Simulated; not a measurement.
Values are calculated unless marked as measured or tabulated.
All-electron atom: neutral meitnerium in [Rn] 5f14 6d7 7s2 (a chosen configuration; the ground configuration is not known). Code: a radial shooting solver on a logarithmic mesh with Libxc functionals. Model: scalar-relativistic Kohn-Sham, BLYP, spin-polarised, spherical densities, finite nucleus; open shells are filled with parallel spins first (spin-orbit coupling, left out, can overturn this in heavy ions); Fermi nuclear charge, rms radius 6.02 fm (estimated from 0.836 A^(1/3) + 0.57 fm).

Radial electron density D(r) = 4 pi r^2 rho(r):

r (bohr),D(r) (e/bohr),spin D(r)
0.001187,68.25,0.0000182
0.001382,78.76,0.0000197
0.001622,90.80,0.0000206
0.001888,103.0,0.0000202
0.002216,116.3,0.0000177
0.0026,129.6,0.0000117
0.003027,141.6,0.00000111
0.003552,152.9,-0.0000178
0.004135,161.5,-0.0000463
0.004853,167.5,-0.0000918
0.005695,169.6,-0.000158
0.00663,167.7,-0.000245
0.00778,162.2,-0.000362
0.009057,154.9,-0.000490
0.01063,147.3,-0.000615
0.01247,143.1,-0.000654
0.01452,145.2,-0.000468
0.01704,156.0,0.000256
0.01984,174.0,0.00192
0.02328,197.1,0.00549
0.02732,217.4,0.0121
0.0318,226.3,0.0224
0.03732,220.6,0.0385
0.04345,203.5,0.0586
0.05099,184.8,0.0818
0.05983,179.4,0.1000
0.06965,192.4,0.103
0.08174,215.0,0.0824
0.09592,224.6,0.0396
0.1117,208.5,-0.00127
0.131,174.7,-0.00867
0.1526,152.5,0.0405
0.179,156.3,0.128
0.2101,171.7,0.175
0.2446,167.5,0.128
0.287,133.1,0.0251
0.3341,93.19,0.00880
0.3921,70.30,0.158
0.4601,68.60,0.353
0.5357,69.66,0.361
0.6286,61.64,0.138
0.7318,48.08,-0.0507
0.8588,34.87,0.103
1.008,25.47,0.683
1.173,19.00,1.38
1.377,13.59,1.90
1.603,9.589,2.00
1.881,6.542,1.73
2.207,4.414,1.25
2.57,2.933,0.793
3.016,1.766,0.414
3.511,0.9796,0.187
4.12,0.4584,0.0644
4.835,0.1813,0.0160
5.628,0.06257,0.00228
6.605,0.01634,-0.000347
7.689,0.003619,-0.000295
9.023,0.0005648,-0.0000869

D(r) has 5 maxima, at r = 0.00569, 0.0326, 0.0944, 0.222, 0.515 bohr, and minima at 0.0129, 0.0579, 0.161, 0.428 bohr, inside which lie 1.78, 10.60, 30.31, 62.85 electrons.

The calculation behind this took 0.3 s on one thread (processor not recorded).
